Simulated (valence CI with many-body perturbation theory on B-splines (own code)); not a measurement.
E1 line list for Rg XXX

Method: relativistic CI+MBPT: four valence electrons over a frozen Dirac-Fock core [Xe] 4f14 5d10, a basis of 8 s, 8 p, 9 d, 9 f, 6 g, 3 h, 2 i functions for each j, with the one-electron correlation potential Σ1 (screened to all orders), the two-electron term Σ2, the three-electron term Σ3, Breit, model QED; selected single and double excitations, second order for the rest, scaled by the run's own slope (own B-spline code, finite nucleus).

The last digits are not significant, and no measured levels were compared; by estimate large intervals hold to a few tenths of a per cent, small ones and those within an open d or f shell to about a per cent. Core correlation moves these levels by up to 21000 cm⁻¹, and in measured spectra 5 to 20 % of such shifts remained as error; rates that hang on mixing are uncertain with them. The start configuration was taken from a lighter ion of the sequence.

Lines 101 to 150 of 189 in falling wavelength, among levels below 151960 cm⁻¹, chosen from the strongest by gf and those to the six lowest levels. Wavelengths and rates use the calculated energies. Electric multipoles are in the length gauge, E1 and E2 with the static RPA response of the core. Weak lines are less certain than strong ones. Lines between different terms over intervals too small for the method are left out, as are lines whose strength nearly cancels. Where a level lies close to another of its J and parity, the split of strength between their lines is uncertain. The highest levels of a list are the least certain.

Levels are named by their leading jj configuration (3d3/2^4 stands for four electrons in 3d with j = 3/2), which in mixed levels can hold well under half, so a name can repeat and another be missing. Letters in brackets count levels of one name in rising energy.

```tsv
λ vac (Å)	Upper	Lower	A (s⁻¹)	S (a.u.)
1685	(5f5/2^2 5f7/2^2) J=2 [d]	(5f5/2^3 6s) J=3	2.12e+04	2.50e-04
1676	(5f5/2^2 5f7/2 6s) J=5 [c]	(5f5/2^3 5f7/2) J=5 [b]	1.60e+04	4.08e-04
1673	(5f5/2^2 5f7/2 6s) J=3 [c]	(5f5/2^3 5f7/2) J=2 [b]	1.88e+03	3.05e-05
1666	(5f5/2^2 5f7/2 6s) J=4 [c]	(5f5/2^3 5f7/2) J=3 [b]	1.09e+04	2.25e-04
1634	(5f5/2^3 5f7/2) J=4 [b]	(5f5/2^3 6s) J=4	1.34e+02	2.59e-06
1633	(5f5/2^2 5f7/2^2) J=3	(5f5/2^3 6s) J=2 [a]	1.06e+03	1.60e-05
1629	(5f5/2^2 5f7/2 6s) J=3 [b]	(5f5/2^3 5f7/2) J=3 [a]	4.74e+03	7.08e-05
1615	(5f5/2^2 5f7/2 6s) J=6 [b]	(5f5/2^3 5f7/2) J=6 [a]	1.62e+03	4.38e-05
1614	(5f5/2^2 5f7/2 6s) J=8	(5f5/2^3 5f7/2) J=8	1.61e+04	5.69e-04
1605	(5f5/2^2 5f7/2^2) J=6 [a]	(5f5/2^3 6s) J=5	8.83e+01	2.34e-06
1587	(5f5/2^2 5f7/2 6s) J=4 [c]	(5f5/2^3 5f7/2) J=3 [a]	1.09e+04	1.93e-04
1584	(5f5/2^3 6s) J=2 [b]	(5f5/2^4) J=2	3.82e+03	3.75e-05
1580	(5f5/2^2 5f7/2 6s) J=2 [c]	(5f5/2^3 5f7/2) J=2 [b]	9.62e+03	9.37e-05
1567	(5f5/2^3 5f7/2) J=4 [c]	(5f5/2^3 6s) J=5	5.34e+02	9.13e-06
1565	(5f5/2^2 5f7/2 6s) J=1 [a]	(5f5/2^3 5f7/2) J=1 [a]	3.20e+03	1.82e-05
1560	(5f5/2^2 5f7/2^2) J=2 [a]	(5f5/2^3 6s) J=1	1.45e+04	1.36e-04
1539	(5f5/2^2 5f7/2 6s) J=4 [a]	(5f5/2^3 5f7/2) J=5 [a]	1.35e+03	2.19e-05
1537	(5f5/2^2 5f7/2 6s) J=8	(5f5/2^3 5f7/2) J=7	7.62e+03	2.32e-04
1534	(5f5/2^2 5f7/2^2) J=1	(5f5/2^3 6s) J=2 [a]	1.27e+04	6.77e-05
1528	(5f5/2^2 5f7/2 6s) J=1 [b]	(5f5/2^3 5f7/2) J=2 [b]	5.02e+03	2.65e-05
1508	(5f5/2^2 5f7/2^2) J=2 [b]	(5f5/2^3 6s) J=2 [a]	2.65e+04	2.24e-04
1498	(5f5/2^2 5f7/2^2) J=2 [d]	(5f5/2^3 6s) J=2 [b]	9.75e+03	8.09e-05
1474	(5f5/2^2 5f7/2 6s) J=1 [a]	(5f5/2^4) J=0	3.03e+03	1.44e-05
1468	(5f5/2^2 5f7/2^2) J=2 [c]	(5f5/2^3 6s) J=2 [a]	1.01e+04	7.87e-05
1463	(5f5/2^2 5f7/2 6s) J=3 [c]	(5f5/2^3 5f7/2) J=3 [a]	8.98e+03	9.72e-05
1460	(5f5/2^2 5f7/2 6s) J=7 [b]	(5f5/2^3 5f7/2) J=8	2.36e+04	5.44e-04
1453	(5f5/2^2 5f7/2 6s) J=4 [b]	(5f5/2^3 5f7/2) J=4 [a]	2.53e+04	3.45e-04
1452	(5f5/2^2 5f7/2 6s) J=2 [c]	(5f5/2^3 5f7/2) J=3 [b]	5.28e+04	3.99e-04
1440	(5f5/2^3 5f7/2) J=6 [b]	(5f5/2^3 6s) J=5	2.37e+03	4.54e-05
1418	(5f5/2^3 6s) J=3	(5f5/2^4) J=2	2.61e+04	2.57e-04
1414	(5f5/2^2 5f7/2 6s) J=5 [b]	(5f5/2^3 5f7/2) J=5 [a]	2.70e+02	4.14e-06
1409	(5f5/2^2 5f7/2 6s) J=2 [c]	(5f5/2^3 5f7/2) J=2 [a]	1.46e+04	1.00e-04
1405	(5f5/2^2 5f7/2 6s) J=3 [b]	(5f5/2^3 5f7/2) J=4 [a]	1.78e+04	1.70e-04
1400	(5f5/2^2 5f7/2^2) J=2 [b]	(5f5/2^3 6s) J=1	2.34e+04	1.59e-04
1397	(5f5/2^2 5f7/2 6s) J=7 [b]	(5f5/2^3 5f7/2) J=7	7.12e+03	1.44e-04
1391	(5f5/2^2 5f7/2 6s) J=2 [c]	(5f5/2^3 5f7/2) J=3 [a]	4.66e+03	3.10e-05
1376	(5f5/2^2 6s^2) J=4	(5f5/2^3 6s) J=5	2.92e+03	3.38e-05
1373	(5f5/2^2 5f7/2 6s) J=4 [c]	(5f5/2^3 5f7/2) J=4 [a]	9.71e+03	1.12e-04
1367	(5f5/2^3 5f7/2) J=5 [c]	(5f5/2^3 6s) J=5	2.90e+03	4.02e-05
1366	(5f5/2^2 5f7/2^2) J=2 [c]	(5f5/2^3 6s) J=1	1.61e+04	1.02e-04
1352	(5f5/2^2 5f7/2 6s) J=0	(5f5/2^3 5f7/2) J=1 [a]	6.95e+04	8.48e-05
1316	(5f5/2^3 5f7/2) J=4 [c]	(5f5/2^3 6s) J=4	8.27e+02	8.36e-06
1312	(5f5/2^2 5f7/2 6s) J=3 [d]	(5f5/2^3 5f7/2) J=3 [b]	1.38e+04	1.08e-04
1280	(5f5/2^2 5f7/2 6s) J=3 [c]	(5f5/2^3 5f7/2) J=4 [a]	1.00e+04	7.24e-05
1277	(5f5/2^2 5f7/2 6s) J=3 [d]	(5f5/2^3 5f7/2) J=2 [a]	1.61e+03	1.16e-05
1263	(5f5/2^2 5f7/2 6s) J=3 [d]	(5f5/2^3 5f7/2) J=3 [a]	8.95e+04	6.23e-04
1252	(5f5/2^2 5f7/2 6s) J=6 [c]	(5f5/2^3 5f7/2) J=6 [a]	3.49e+03	4.39e-05
1245	(5f5/2^2 5f7/2 6s) J=6 [b]	(5f5/2^3 5f7/2) J=5 [a]	4.38e+02	5.42e-06
1244	(5f5/2^2 5f7/2 6s) J=5 [c]	(5f5/2^3 5f7/2) J=6 [a]	7.13e+03	7.45e-05
1240	(5f5/2^2 5f7/2 6s) J=1 [b]	(5f5/2^3 5f7/2) J=1 [a]	2.61e+04	7.37e-05
```

The calculation behind this needed 7.8 min (wall time) on one thread of Intel Xeon at 2.3 GHz. The host was shared with other jobs.
